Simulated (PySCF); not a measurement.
# Dipole moment and polarisability of `C/N=C/c1cnco1`

Compound: C5H6N2O.
Cartesian coordinates in Å at the GFN2-xTB, normal-mode sample at 300 K level; atoms count from 1:
```xyz
14
C5H6N2O angstrom
C     -2.7671    0.1351   -0.1924
N     -1.4590   -0.3941   -0.2125
C     -0.5312    0.3160    0.2226
C      0.8474   -0.0855    0.1624
C      1.6462   -1.1012   -0.2854
N      2.9701   -0.7230   -0.0735
C      2.9146    0.4878    0.5042
O      1.6450    0.8986    0.7485
H     -3.4839   -0.6540    0.0913
H     -3.0487    0.3073   -1.2682
H     -3.0117    1.0714    0.4280
H     -0.6783    1.1933    0.8011
H      1.3806   -1.9641   -0.7995
H      3.7819    0.9587    0.8677
```

Level: wB97X-D/def2-SVPD (PySCF), static field, nuclei fixed, core orbitals frozen in the response. The polarisability tensor in these axes (au):

```
x   124.11  -0.40   6.42
y    -0.40  67.25   9.17
z     6.42   9.17  54.34
```

Q: What are the eigenvalues, a third of the trace, and Δα (Δα² = ½Σ(αi − αj)² over the three pairs)?

A: Principal values 49.12, 71.88 and 124.70 au; mean 81.90 au = 12.14 Å³ = 13.50 × 10⁻⁴⁰ C²·m²/J; Δα = 67.16 au (82 % of the mean).

Q: What is the dipole moment, and where does it point?

A: (-1.27, 1.84, 0.74) D, 2.36 D in size, pointing from the negative to the positive side. Measured along this direction, the outermost atoms are H13 at the negative end and H11 at the positive end.

Q: Refractivity n − 1 of an ideal gas of it at 298.15 K and 1 atm, from the electronic α?

A: N = p/kT = 2.4615 × 10¹⁹ cm⁻³, so n − 1 = 2π × N × 12.14 × 10⁻²⁴ cm³ = 1877 × 10⁻⁶ at long wavelengths.

Q: Rayleigh depolarisation ratio (linearly polarised light, static tensor)?

A: ρ = 3Δα²/(45ᾱ² + 4Δα²) = 13532.2/(301852 + 18042.9) = 0.0423.

Q: Give the eigenvalues of the traceless quadrupole moment Θ = ½Σq(3rr − r²1), origin at the centre of nuclear charge.

A: -3.72, -2.49, 6.21 D·Å. The values depend on the origin, since the dipole doesn't vanish. The electronic extent ⟨r²⟩ about the same centre is 1127 bohr², a root-mean-square distance of 2.33 Å for the 58 electrons.

Q: Find the Langevin capture rate constant for O2+ (31.990 u) meeting this molecule (110.048 u), k = 2.342 × 10⁻⁹ cm³/s × √(α in Å³ / reduced mass in u).

A: The reduced mass is 24.79 u, so k = 1.64 × 10⁻⁹ cm³/s. The formula leaves out the permanent dipole, which adds to the capture rate.

The geometry is no minimum: it is one classical normal-mode sample at 300 K about the GFN2-xTB minimum, 0.49 eV above it at that level.

Timing: the TDDFT wB97X-D/def2-SVPD run behind this (14 atoms in its input) took 40 s of wall time on one thread (processor not recorded).
